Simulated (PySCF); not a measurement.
Isomers of C4H13FN2Si2.

All values: PBE0/pcSseg-1 (PySCF) at GFN2-xTB geometries, gas phase, one conformer each.

Task: Rank by the lowest IAO charge on any atom, highest value first.
A. `[CH3:1][NH:2][C:3]1([Si@@H:4]([F:5])[NH:6][SiH3:7])[CH2:8][CH2:9]1` with C1–N2–C3–Si4 -58°, N2–C3–Si4–F5 -160°, C3–Si4–N6–Si7 -170°
B. `[CH2:1]=[N:2][Si@@H:3]([F:4])[C@@H:5]([SiH3:6])[CH2:7][NH:8][CH3:9]` with C1–N2–Si3–F4 136°, N2–Si3–C5–Si6 -162°, Si3–C5–C7–N8 -159°, C5–C7–N8–C9 -86°
C. `[CH3:1][C@@H:2]1[NH:3][SiH2:4][N:5]([CH3:6])[SiH2:7][C@@H:8]1[F:9]` with C1–C2–N3–Si4 167°, C2–N3–Si4–N5 28°, N3–Si4–N5–C6 -176°, Si4–N5–Si7–C8 -18°

Result: B (-0.693 e), C (-0.791 e), A (-0.946 e).

Task: Rank by HOMO–LUMO gap, lowest first.
A. `[CH3:1][C@@H:2]1[NH:3][SiH2:4][N:5]([CH3:6])[SiH2:7][C@@H:8]1[F:9]` with C1–C2–N3–Si4 167°, C2–N3–Si4–N5 28°, N3–Si4–N5–C6 -176°, Si4–N5–Si7–C8 -18°
B. `[CH3:1][NH:2][C:3]1([Si@@H:4]([F:5])[NH:6][SiH3:7])[CH2:8][CH2:9]1` with C1–N2–C3–Si4 -58°, N2–C3–Si4–F5 -160°, C3–Si4–N6–Si7 -170°
C. `[CH2:1]=[N:2][Si@@H:3]([F:4])[C@@H:5]([SiH3:6])[CH2:7][NH:8][CH3:9]` with C1–N2–Si3–F4 136°, N2–Si3–C5–Si6 -162°, Si3–C5–C7–N8 -159°, C5–C7–N8–C9 -86°

Result: C (5.80 eV), B (6.66 eV), A (7.45 eV).

Task: Rank by the lowest Hirshfeld charge on any atom, lowest value first.
A. `[CH2:1]=[N:2][Si@@H:3]([F:4])[C@@H:5]([SiH3:6])[CH2:7][NH:8][CH3:9]` with C1–N2–Si3–F4 136°, N2–Si3–C5–Si6 -162°, Si3–C5–C7–N8 -159°, C5–C7–N8–C9 -86°
B. `[CH3:1][C@@H:2]1[NH:3][SiH2:4][N:5]([CH3:6])[SiH2:7][C@H:8]1[F:9]` with C1–C2–N3–Si4 168°, C2–N3–Si4–N5 31°, N3–Si4–N5–C6 -179°, Si4–N5–Si7–C8 -7°
C. `[CH3:1][NH:2][C:3]1([Si@@H:4]([F:5])[NH:6][SiH3:7])[CH2:8][CH2:9]1` with C1–N2–C3–Si4 -58°, N2–C3–Si4–F5 -160°, C3–Si4–N6–Si7 -170°

Result: C (-0.332 e), B (-0.269 e), A (-0.226 e).

All values together:

```tsv
SMILES	μ (D)	HOMO (eV)	LUMO (eV)	lowest IAO charge (e)	highest IAO charge (e)	lowest Hirshfeld charge (e)	highest Hirshfeld charge (e)
CNC1([Si@@H](F)N[SiH3])CC1	2.16	-6.47	0.19	-0.946 (N)	+1.254 (Si)	-0.332 (N)	+0.436 (Si)
C[C@@H]1N[SiH2]N(C)[SiH2][C@@H]1F	1.10	-6.85	0.60	-0.791 (N)	+1.002 (Si)	-0.268 (N)	+0.392 (Si)
C=N[Si@@H](F)[C@@H]([SiH3])CNC	4.02	-6.87	-1.07	-0.693 (C)	+1.292 (Si)	-0.226 (N)	+0.447 (Si)
C[C@@H]1N[SiH2]N(C)[SiH2][C@H]1F	1.74	-6.87	0.58	-0.796 (N)	+1.005 (Si)	-0.269 (N)	+0.392 (Si)
```

Conformers: `[CH3:1][NH:2][C:3]1([Si@@H:4]([F:5])[NH:6][SiH3:7])[CH2:8][CH2:9]1` with C1–N2–C3–Si4 -58°, N2–C3–Si4–F5 -160°, C3–Si4–N6–Si7 -170°; `[CH3:1][C@@H:2]1[NH:3][SiH2:4][N:5]([CH3:6])[SiH2:7][C@@H:8]1[F:9]` with C1–C2–N3–Si4 167°, C2–N3–Si4–N5 28°, N3–Si4–N5–C6 -176°, Si4–N5–Si7–C8 -18°; `[CH2:1]=[N:2][Si@@H:3]([F:4])[C@@H:5]([SiH3:6])[CH2:7][NH:8][CH3:9]` with C1–N2–Si3–F4 136°, N2–Si3–C5–Si6 -162°, Si3–C5–C7–N8 -159°, C5–C7–N8–C9 -86°; `[CH3:1][C@@H:2]1[NH:3][SiH2:4][N:5]([CH3:6])[SiH2:7][C@H:8]1[F:9]` with C1–C2–N3–Si4 168°, C2–N3–Si4–N5 31°, N3–Si4–N5–C6 -179°, Si4–N5–Si7–C8 -7°.

Timing: 4 timed runs behind this (PBE0/pcSseg-1 NMR shielding; inputs of 22 atoms) needed 85 s to 1.7 min of wall time each, on one thread of Arm Neoverse N1. The hosts were shared, so the times are rough.
